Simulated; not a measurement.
Results of a calculation; reference values are marked as such.
Neutral titanium, 22 electrons, occupied as [Ar] 3d2 4s2. Code: a radial shooting solver on a logarithmic mesh with Libxc functionals. Model: non-relativistic Kohn-Sham, BP86, spin-polarised, spherical densities, point nucleus; open shells are filled with parallel spins first.

Unscreened Slater integrals over Kohn-Sham orbitals (eV). They are taken over the spin-up orbitals. Empty in this configuration: 4p.

integral,value
"F0(4s,4s)",7.1048
"F0(4s,3d)",8.8219
"G2(4s,3d)",1.4646
"F0(4s,3p)",9.1970
"G1(4s,3p)",0.53945
"F0(4s,3s)",9.2470
"G0(4s,3s)",0.37547
"F0(4s,4p)",5.9906
"G1(4s,4p)",3.6980
"F0(3d,3d)",16.342
"F2(3d,3d)",7.2872
"F4(3d,3d)",4.4843
"F0(3d,3p)",18.920
"F2(3d,3p)",8.6498
"G1(3d,3p)",10.753
"G3(3d,3p)",6.4196
"F0(3d,3s)",19.435
"G2(3d,3s)",8.0324
"F0(3d,4p)",6.8482
"F2(3d,4p)",1.5636
"G1(3d,4p)",0.86215
"G3(3d,4p)",0.63861
"F0(3p,3p)",22.608
"F2(3p,3p)",11.325
"F0(3p,3s)",23.352
"G1(3p,3s)",15.503
"F0(3p,4p)",7.0317
"F2(3p,4p)",1.0461
"G0(3p,4p)",0.24252
"G2(3p,4p)",0.27502
"F0(3s,3s)",24.176
"F0(3s,4p)",7.0576
"G1(3s,4p)",0.28825
"F0(4p,4p)",5.2926
"F2(4p,4p)",2.7241

Derived for the open shells (J is the average intra-shell exchange parameter used in DFT+U). 3d: Racah B = F2/49 - 5 F4/441 = 0.09788 eV, C = 35 F4/441 = 0.3559 eV, C/B = 3.64, F4/F2 = 0.615, J = (F2 + F4)/14 = 0.8408 eV.

The run behind this took 0.12 s on one thread (processor not recorded).
